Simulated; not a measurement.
Molecular dynamics of BF₂H₅SSi

The input (input.yaml):

```yaml
crystal:
  periodic: [false, false, false]
  atoms:
    - { symbol: B, position_ang: [-0.844361, -0.205356, -0.429926] }
    - { symbol: Si, position_ang: [1.288956, -0.475858, -0.058267] }
    - { symbol: F, position_ang: [-1.406258, -1.427066, -0.385795] }
    - { symbol: F, position_ang: [-0.941384, 0.546344, -1.542968] }
    - { symbol: H, position_ang: [-0.270193, 0.321556, 0.7729] }
    - { symbol: S, position_ang: [-1.712513, 0.896551, 1.181936] }
    - { symbol: H, position_ang: [2.070695, 0.787928, -0.132655] }
    - { symbol: H, position_ang: [1.572884, -1.323709, -1.247759] }
    - { symbol: H, position_ang: [1.632924, -1.213205, 1.18684] }
    - { symbol: H, position_ang: [-1.390653, 2.092815, 0.655589] }
basis:
  gaussian: { orbitals: "6-31G*" }
hamiltonian:
  xc: pbe0
  dispersion: d4
md:
  timestep: 0.5
  n_steps: 200
  ensemble: nve
  temperature: 300.0
  initial_velocities: maxwell_boltzmann
  seed: 7398
```

Launched with:

```bash
$ dft run input.yaml --threads 2 --pin off --max-ram 3072MiB --backend cpu --events-out ev --progress --plain --runs-dir out
```

It starts at the highest image of a converged band, a first-order saddle point between two minima.

Output, in part (step lines, the closing report, with atoms numbered from 0):

```
md step     0: t =     0.00 fs  T =   300.0 K  F+E_penalty+E_count = -24891.53460138 eV  E_kin = 0.310224 eV  conserved = -24891.22437738 eV  (26 SCF iters)
[... lines left out ...]
Total energy: -24892.29467380 eV, -914.7749566588 hartree
Atom 0 at    -0.512578    -0.613622    -0.932289 Å, force     1.215610    -0.068912     0.710134 eV/Å
Atom 1 at     1.417939    -0.676081    -0.237088 Å, force    -0.152831     1.124532    -2.186279 eV/Å
Atom 2 at    -1.273234    -1.644796    -0.695730 Å, force    -0.888762    -0.416378    -0.067787 eV/Å
Atom 3 at    -0.873332     0.306737    -1.786522 Å, force    -0.434753     0.308529    -0.218968 eV/Å
Atom 4 at    -1.115662     0.487279     1.930572 Å, force    -0.709284     0.242084     0.213521 eV/Å
Atom 5 at    -2.054789     1.481460     1.801514 Å, force     0.892762    -0.712190    -0.075468 eV/Å
Atom 6 at     1.917300     0.161857     0.836619 Å, force    -0.031031     0.553326     0.621765 eV/Å
Atom 7 at     2.044050    -0.126825    -1.566992 Å, force    -0.034699    -0.529501     1.033170 eV/Å
Atom 8 at     1.837038    -2.026730     0.028453 Å, force     0.283528    -0.959258     0.118419 eV/Å
Atom 9 at    -1.122454     2.143104     1.101944 Å, force    -0.140540     0.457768    -0.148507 eV/Å
Dipole moment:     0.275637    -0.026675     0.056303 e Å
```

The steps, from the saved trajectory:

```csv
time (fs),T (K),potential energy less start (eV),conserved less start (meV/atom)
0.0,300,0.000,0.00
3.0,202,0.102,0.10
6.0,223,0.080,0.04
9.0,196,0.108,0.06
12.0,169,0.137,0.11
15.0,306,-0.006,0.03
18.0,354,-0.055,0.10
21.0,592,-0.301,0.05
24.0,808,-0.525,0.00
27.0,889,-0.608,0.08
30.0,1101,-0.829,-0.03
33.0,1097,-0.823,0.10
36.0,1186,-0.916,0.00
39.0,1120,-0.847,0.06
42.0,1129,-0.857,0.07
45.0,1219,-0.951,0.01
48.0,1124,-0.852,0.09
51.0,1115,-0.842,0.02
54.0,1049,-0.774,0.06
57.0,1053,-0.778,0.07
60.0,1107,-0.834,0.01
63.0,1008,-0.731,0.10
66.0,1079,-0.805,0.02
69.0,1124,-0.852,0.04
72.0,1164,-0.892,0.07
75.0,1212,-0.943,0.00
78.0,1138,-0.866,0.11
81.0,1291,-1.025,-0.02
84.0,1253,-0.984,0.09
87.0,1269,-1.002,0.03
90.0,1235,-0.967,0.03
93.0,1152,-0.880,0.08
96.0,1182,-0.912,0.02
99.0,1069,-0.794,0.07
```

All steps were run. The conserved energy stayed within 0.12 meV per atom of its start (net change 0.085 meV per atom), so the integration is sound. The kinetic energy rose, since the run started high on the potential surface and went downhill. It ends in pieces (BF2H3Si + H2S), so much of that is their flight and rotation, not heat. A run of 0.1 ps of so small a system gives no equilibrium averages. The orbitals stay closed-shell, which can raise the energy where a bond breaks towards radicals; this wasn't checked here.

Between its relaxed ends the band would form B1–S6, Si2–H5 and break B1–Si2, H5–S6. These pairs go: B1–S6 2.14 → 3.77 Å, Si2–H5 1.94 → 3.53 Å, B1–Si2 2.18 → 2.05 Å, H5–S6 1.61 → 1.37 Å. In the last frame they stand as before the step (other bonds may differ from the relaxed reactants and products). Also parted: B1–H5 1.43 → 3.13 Å. It ends as BF2H3Si + H2S. Pairs count as bonded within 1.25 times the sum of covalent radii (0.12 Å more for H–H).

Last frame:

```xyz
10
Properties=species:S:1:pos:R:3
B -0.513 -0.614 -0.932
Si 1.418 -0.676 -0.237
F -1.273 -1.645 -0.696
F -0.873 0.307 -1.786
H -1.116 0.487 1.931
S -2.055 1.482 1.802
H 1.917 0.162 0.837
H 2.044 -0.127 -1.567
H 1.837 -2.027 0.029
H -1.123 2.143 1.102
```

Run time: 6.3 min on 2 threads of Intel(R) Xeon(R) Platinum 8488C (Sapphire Rapids), with other jobs on the host, peak memory 0.22 GiB.
